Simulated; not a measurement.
Reactions of `CC[SiH]([AlH2])S`.

Isolated molecules relaxed with PBE0-D4/def2-TZVP; ΔE leaves out vibrations. CCSD(T)/CBS is the MP2 limit (def2-TZVPP, def2-QZVPP) plus CCSD(T) − MP2 in def2-TZVPP, frozen cores. This one scheme is used for every species, atoms too. Double bonds are as drawn, so ΔE can hold a change between cis and trans. DFT in def2-TZVPP. B3LYP here is the variant with VWN-RPA as its local correlation; programs differ in this. Open shells (•) are unrestricted, without spin–orbit coupling. Spin–orbit coupling would lower the free atoms: a little for Al, C, S, Si. def2 core potentials past Kr. For Sb outer-core shells are correlated without core-valence functions, so the limit isn't a true one: a few kJ/mol of doubt a bond, and 10 to 20 or more in all where bonds break to atoms. One conformer a species, not always the lowest. Close contacts that the SMILES don't draw, and that count in the energies: S···Al 2.51 Å in `CC[SiH]([AlH2])S`; S···Al 2.53 Å in `F[SiH]([AlH2])S`.

```json
{"reaction": "`CC[SiH]([AlH2])S` → `C[SiH2]C[S][AlH2]`", "B2PLYP (kJ/mol)": "-10", "CCSD/CBS(def2) (kJ/mol)": "-12", "B3LYP-D4 (kJ/mol)": "-7", "MP2/CBS(def2) (kJ/mol)": "-20", "CCSD(T)/CBS(def2) (kJ/mol)": "-11"}
{"reaction": "`CC[SiH]([AlH2])S` + `CCNC` → `CC[N](C)[AlH2]` + `CC[SiH2]S`", "B2PLYP (kJ/mol)": "-86", "CCSD/CBS(def2) (kJ/mol)": "-85", "B3LYP-D4 (kJ/mol)": "-83", "MP2/CBS(def2) (kJ/mol)": "-89", "CCSD(T)/CBS(def2) (kJ/mol)": "-82"}
{"reaction": "`CC[SiH]([AlH2])S` + `N[SiH2]S` → `N[SiH2][S][AlH2]` + `CC[SiH2]S`", "B2PLYP (kJ/mol)": "-123", "CCSD/CBS(def2) (kJ/mol)": "-125", "B3LYP-D4 (kJ/mol)": "-118", "MP2/CBS(def2) (kJ/mol)": "-130", "CCSD(T)/CBS(def2) (kJ/mol)": "-121"}
{"reaction": "`CC[SiH]([AlH2])S` + `[SbH3]` → `CC[SiH2][AlH2]` + `[SH][SbH2]`", "B2PLYP (kJ/mol)": "28", "CCSD/CBS(def2) (kJ/mol)": "24", "B3LYP-D4 (kJ/mol)": "28", "MP2/CBS(def2) (kJ/mol)": "31", "CCSD(T)/CBS(def2) (kJ/mol)": "29"}
{"reaction": "`CC[SiH]([AlH2])S` + `F/C=C\\S` → `F/C=C/[S][AlH2]` + `CC[SiH2]S`", "B2PLYP (kJ/mol)": "-94", "CCSD/CBS(def2) (kJ/mol)": "-96", "B3LYP-D4 (kJ/mol)": "-86", "MP2/CBS(def2) (kJ/mol)": "-106", "CCSD(T)/CBS(def2) (kJ/mol)": "-94"}
{"reaction": "`CC[SiH]([AlH2])S` + `CB(F)[SiH3]` → `F[SiH]([AlH2])S` + `CCB(C)[SiH3]`", "B2PLYP (kJ/mol)": "20", "CCSD/CBS(def2) (kJ/mol)": "14", "B3LYP-D4 (kJ/mol)": "18", "MP2/CBS(def2) (kJ/mol)": "14", "CCSD(T)/CBS(def2) (kJ/mol)": "16"}
{"reaction": "`CC[SiH]([AlH2])S` → `C[SiH2][CH2][AlH][SH]`", "B2PLYP (kJ/mol)": "-121", "CCSD/CBS(def2) (kJ/mol)": "-123", "B3LYP-D4 (kJ/mol)": "-117", "MP2/CBS(def2) (kJ/mol)": "-127", "CCSD(T)/CBS(def2) (kJ/mol)": "-120"}
{"reaction": "`CC[SiH]([AlH2])S` + H–F → `F[SiH]([AlH2])S` + `CC`", "B2PLYP (kJ/mol)": "-139", "CCSD/CBS(def2) (kJ/mol)": "-129", "B3LYP-D4 (kJ/mol)": "-135", "MP2/CBS(def2) (kJ/mol)": "-122", "CCSD(T)/CBS(def2) (kJ/mol)": "-125"}
{"reaction": "`CC[SiH]([AlH2])S` → Al• + 2 C• + 9 H• + S• + Si•", "B2PLYP (kJ/mol)": "4564", "CCSD/CBS(def2) (kJ/mol)": "4582", "B3LYP-D4 (kJ/mol)": "4625", "MP2/CBS(def2) (kJ/mol)": "4650", "CCSD(T)/CBS(def2) (kJ/mol)": "4639"}
{"reaction": "`CC[SiH]([AlH2])S` + H₂ → `CC[SiH2]S` + `[AlH3]`", "B2PLYP (kJ/mol)": "-14", "CCSD/CBS(def2) (kJ/mol)": "-14", "B3LYP-D4 (kJ/mol)": "-6", "MP2/CBS(def2) (kJ/mol)": "-2", "CCSD(T)/CBS(def2) (kJ/mol)": "-4"}
```

Largest T1 diagnostic: 0.018, for Al•.

Wall times of runs on species here (2 to 16 atoms): PBE0-D4/def2-TZVPP single point (20 runs), 0.05 to 6.5 s each on 2 to 4 threads; B3LYP-D4/def2-TZVPP single point (20 runs), 0.1 to 11 s each on 2 to 4 threads; CCSD(T)/def2-QZVPP single point (5 runs), 0.15 s to 4.8 min each on 2 threads; PBE0-D4/def2-TZVP relaxation (20 runs), 0.15 s to 3.4 min each on 2 to 4 threads; PBE0-D4/def2-TZVP vibrational analysis (14 runs), 0.15 s to 3.6 min each on 2 to 4 threads; CCSD(T)/def2-TZVPP single point (20 runs), 0.1 s to 19 min each on 2 to 4 threads. They ran on various Arm Neoverse and Intel Xeon processors (where recorded). Some hosts were shared with other jobs. The program was a development build.
